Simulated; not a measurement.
Reactions of C2H5ClSi2 (`C#C[SiH]([SiH3])Cl`).

Program: an electronic-structure code. Geometries: PBE0-D4/def2-TZVP. ΔE: electronic, gas phase. CBS: MP2 limit from def2 TZ/QZ plus the TZ coupled-cluster correction, frozen cores. This one scheme is used for every species. Functionals use def2-TZVPP. One conformer a species, not always the lowest.

```tsv
reaction	CCSD(T)/CBS(def2) (eV)
`C#C[SiH]([SiH3])Cl` + CH₄ → `C#C[SiH](C)Cl` + SiH₄	-0.06
`C#C[SiH]([SiH3])Cl` + H–F → `F[SiH]([SiH3])Cl` + `C#C`	-0.97
`C#C[SiH]([SiH3])Cl` → `C#C[SiH3]` + `[SiH]Cl`	2.05
`C#C[SiH]([SiH3])Cl` + CH₃NH₂ → `CN[SiH]([SiH3])Cl` + `C#C`	?
`C#C[SiH]([SiH3])Cl` + `C[SiH2]SS` → `C#CSS[SiH2]C` + `[SiH3][SiH2]Cl`	0.76
`C#C[SiH]([SiH3])Cl` + `BC1CC1` → `B[SiH]([SiH3])Cl` + `C#CC1CC1`	?
`C#C[SiH]([SiH3])Cl` + `C=O` → `O=C[SiH]([SiH3])Cl` + `C#C`	0.54
`C#C[SiH]([SiH3])Cl` + `O=CO` → `C#COC=O` + `[SiH3][SiH2]Cl`	1.70
`C#C[SiH]([SiH3])Cl` + HCl → `C#C[SiH](Cl)Cl` + SiH₄	-1.01
`C#C[SiH]([SiH3])Cl` + NH₃ → `N[SiH]([SiH3])Cl` + `C#C`	?
```

(1) Fill in the missing values. (Estimate.)

Largest T1 diagnostic: 0.016, for `O=CO`.

Answers

(1) The program gave: `C#C[SiH]([SiH3])Cl` + CH₃NH₂ → `CN[SiH]([SiH3])Cl` + `C#C`: -0.29 eV; `C#C[SiH]([SiH3])Cl` + `BC1CC1` → `B[SiH]([SiH3])Cl` + `C#CC1CC1`: +0.99 eV; `C#C[SiH]([SiH3])Cl` + NH₃ → `N[SiH]([SiH3])Cl` + `C#C`: -0.22 eV.

Wall times of runs on species here (2 to 13 atoms): PBE0-D4/def2-TZVPP single point (25 runs), 0.15 to 8 s each on 2 to 4 threads, plus one NVIDIA H100 GPU for one of the runs; PBE0-D4/def2-TZVP vibrational analysis (21 runs), 1.2 s to 6.6 min each on 2 to 4 threads. They ran on various AMD EPYC, Arm Neoverse and Intel Xeon processors (where recorded). Some hosts and some GPUs were shared, and the program was a development build.
